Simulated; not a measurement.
A made-up structure of CH4BClSi, closed shell:

```
8
angstrom
C -0.1427 1.1292 0.6203
Si 0.5489 -0.1265 -0.6032
B -0.3399 -1.7498 -0.7496
Cl -1.2174 -3.0414 -1.3770
H 0.2049 0.9326 1.6355
H 0.1700 2.1352 0.3333
H -0.5456 0.4424 0.1003
H 2.0097 -0.3802 -0.4701
```

It is relaxed with PBE-D4/def2-SVP and then PBE0-D4/def2-TZVP. Atoms count as bonded within 1.22 times the sum of their covalent radii (H–H: 0.88 Å). The end point is not checked to be a true minimum.

Does its bonding change? (Judge from chemistry; the calculation decides.)

By the calculation: Yes. Formed: none; broken: Si2–H7.

Where it ends: The first stage lowers the energy by 3.74 eV in 11 steps. It ends as CH₄BClSi ([CH3][SiH][B][Cl]):
```
atom    x (Å)    y (Å)    z (Å)
  C1  -0.0734   1.0492   0.5475
 Si2   0.6503  -0.2116  -0.6515
  B3  -0.2331  -1.8363  -0.8135
 Cl4  -1.0945  -3.1310  -1.4565
  H5   0.2529   0.8614   1.5713
  H6   0.2410   2.0546   0.2603
  H7  -1.1634   1.0158   0.5145
  H8   2.1079  -0.4605  -0.4824
```

Labels in which every atom is bracketed show which atoms are joined, not bond orders.

For scale, one of the runs: PBE0-D4/def2-TZVP relaxation, 160 basis functions, launched by `dft run in.yaml --threads 2 --pin off --events-out ev --progress --plain --max-ram 4352MiB`. Hardware: 2 CPU threads of an Intel Xeon 6975P-C, shared host. Wall time about 18 s.
